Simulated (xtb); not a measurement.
xtb input (GFN2-xTB):

```bash
xtb mol.xyz --gfn 2 --ohess tight --chrg 1 --uhf 1
```
mol.xyz:
```
4

V      0.11459544    -0.15216315    -0.38143413
O     -1.09966338    -0.95590922     0.02785607
O     -0.28579150     1.33961763    -0.56520966
F      1.23239179    -0.21394247     0.88580000
```

Output:

```
           -------------------------------------------------
          |                Calculation Setup                |
           -------------------------------------------------

           -------------------------------------------------
          |                 G F N 2 - x T B                 |
           -------------------------------------------------

        Reference                      10.1021/acs.jctc.8b01176
      * Hamiltonian:
        H0-scaling (s, p, d)           1.850000    2.230000    2.230000
        zeta-weighting                 0.500000
      * Dispersion:
        s8                             2.700000
        a1                             0.520000
        a2                             5.000000
        s9                             5.000000
      * Repulsion:
        kExp                           1.500000    1.000000
        rExp                           1.000000
      * Coulomb:
        alpha                          2.000000
        third order                    shell-resolved
        anisotropic                    true
        a3                             3.000000
        a5                             4.000000
        cn-shift                       1.200000
        cn-exp                         4.000000
        max-rad                        5.000000

          ...................................................
          :                      SETUP                      :
          :.................................................:
          :  # basis functions                  22          :
          :  # atomic orbitals                  21          :
          :  # shells                            9          :
          :  # electrons                        23          :
          :  max. iterations                   250          :
          :  Hamiltonian                  GFN2-xTB          :
          :  restarted?                      false          :
          :  GBSA solvation                  false          :
          :  PC potential                    false          :
          :  electronic temp.          300.0000000     K    :
          :  accuracy                    1.0000000          :
          :  -> integral cutoff          0.2500000E+02      :
          :  -> integral neglect         0.1000000E-07      :
          :  -> SCF convergence          0.1000000E-05 Eh   :
          :  -> wf. convergence          0.1000000E-03 e    :
          :  Broyden damping             0.4000000          :
          :  net charge                          1          :
          :  unpaired electrons                  1          :
          ...................................................

 iter      E             dE          RMSdq      gap      omega  full diag
   1     -7.9354878 -0.793549E+01  0.398E+01    0.77       0.0  T
   2    -10.0968655 -0.216138E+01  0.336E+01   14.85       1.0  T
   3    -11.9062762 -0.180941E+01  0.235E+01    8.38       1.0  T
   4    -12.5872021 -0.680926E+00  0.208E+01    6.95       1.0  T
   5    -12.2677113  0.319491E+00  0.219E+01    6.12       1.0  T
   6    -12.2280162  0.396950E-01  0.225E+01    6.65       1.0  T
[...]
 q only:        0.149       0.019       0.073       0.111      -0.133      -0.222
  q+dip:        0.116      -1.292      -1.038      -2.249       1.521       0.922
   full:       -0.772      -1.658      -1.941      -3.066       2.625       2.713

           -------------------------------------------------
          |                Geometry Summary                 |
           -------------------------------------------------

      molecular mass/u    :      101.9386780
   center of mass at/Å    :        0.1028139      -0.0626787      -0.1108474
  moments of inertia/u·Å² :        0.5282259E+02   0.7253491E+02   0.1054377E+03
rotational constants/cm⁻¹ :        0.3191368E+00   0.2324072E+00   0.1598824E+00

 * 3 selected distances

     #   Z          #   Z                                           value/Å
     1  23 V        2   8 O                                       1.5463292
     1  23 V        3   8 O                                       1.5463150 (min)
     1  23 V        4   9 F                                       1.6044273 (max)

 * 2 distinct bonds (by element types)

   Z      Z             #   av. dist./Å        max./Å        min./Å
   8 O   23 V           2     1.5463221     1.5463292     1.5463150
   9 F   23 V           1     1.6044273     1.6044273     1.6044273

           -------------------------------------------------
          |               Frequency Printout                |
           -------------------------------------------------
 projected vibrational frequencies (cm⁻¹)
eigval :       -0.00    -0.00    -0.00    -0.00     0.00     0.00
eigval :      189.69   246.28   272.30   632.89   852.65   900.99
 reduced masses (amu)
   1: 18.40   2: 29.57   3: 32.55   4: 22.02   5: 22.10   6: 34.11   7: 20.26   8: 22.26
   9: 30.06  10: 25.46  11: 25.11  12: 23.90
 IR intensities (km·mol⁻¹)
   1:  8.02   2: 21.03   3: 15.58   4:  3.01   5: 15.79   6:  9.82   7: 16.67   8: 13.93
   9: 65.70  10:  9.67  11: 20.05  12:  2.00
 Raman intensities (Ä⁴*amu⁻¹)
   1:  0.00   2:  0.00   3:  0.00   4:  0.00   5:  0.00   6:  0.00   7:  0.00   8:  0.00
   9:  0.00  10:  0.00  11:  0.00  12:  0.00
 output can be read by thermo (or use thermo option).
 writing <g98.out> molden fake output.
 recommended (thermochemical) frequency scaling factor: 1.0
           -------------------------------------------------
          |             Thermodynamic Functions             |
           -------------------------------------------------

cs  symmetry found (for desy threshold:  0.10E+00) used in thermo

          ...................................................
          :                      SETUP                      :
          :.................................................:
          :  # frequencies                           6      :
          :  # imaginary freq.                       0      :
Note: The following floating-point exceptions are signalling: IEEE_DENORMAL
normal termination of xtb
          :  linear?                             false      :
          :  only rotor calc.                    false      :
          :  symmetry                               cs      :
          :  rotational number                       1      :
          :  scaling factor                  1.0000000      :
          :  rotor cutoff                   50.0000000 cm⁻¹ :
          :  imag. cutoff                  -20.0000000 cm⁻¹ :
          :.................................................:

    mode    ω/cm⁻¹     T·S(HO)/kcal·mol⁻¹    T·S(FR)/kcal·mol⁻¹   T·S(vib)
   ------------------------------------------------------------------------
       1    189.69    -0.66512 ( 99.52%)    -0.66120 (  0.48%)    -0.66510
       2    246.28    -0.52387 ( 99.83%)    -0.58395 (  0.17%)    -0.52398
       3    272.30    -0.47154 ( 99.89%)    -0.55422 (  0.11%)    -0.47164
   ------------------------------------------------------------------------

   temp. (K)  partition function   enthalpy   heat capacity  entropy
                                   cal/mol     cal/K/mol   cal/K/mol   J/K/mol
 298.15  VIB   3.55                 1120.616      7.371      6.274
         ROT  0.486E+05              888.752      2.981     24.424
         INT  0.172E+06             2009.368     10.352     30.699
         TR   0.996E+27             1481.254      4.968     39.757
         TOT                        3490.6224    15.3198    70.4557   294.7868

       T/K    H(0)-H(T)+PV         H(T)/Eh          T*S/Eh         G(T)/Eh
   ------------------------------------------------------------------------
    298.15    0.556266E-02    0.126131E-01    0.334758E-01   -0.208627E-01
   ------------------------------------------------------------------------

         :::::::::::::::::::::::::::::::::::::::::::::::::::::
         ::                  THERMODYNAMIC                  ::
         :::::::::::::::::::::::::::::::::::::::::::::::::::::
         :: total free energy         -14.146051849325 Eh   ::
         ::.................................................::
         :: total energy              -14.125189176595 Eh   ::
         :: zero point energy           0.007050460665 Eh   ::
         :: G(RRHO) w/o ZPVE           -0.027913133394 Eh   ::
         :: G(RRHO) contrib.           -0.020862672729 Eh   ::
         :::::::::::::::::::::::::::::::::::::::::::::::::::::

optimized geometry written to: xtbopt.xyz

           -------------------------------------------------
          | TOTAL ENERGY              -14.125189176595 Eh   |
          | TOTAL ENTHALPY            -14.112576055135 Eh   |
          | TOTAL FREE ENERGY         -14.146051849325 Eh   |
          | GRADIENT NORM               0.000272473498 Eh/α |
          | HOMO-LUMO GAP               2.200148031304 eV   |
           -------------------------------------------------

------------------------------------------------------------------------
------------------------------------------------------------------------
 total:
 SCF:
 ANC optimizer:
 analytical hessian:
```
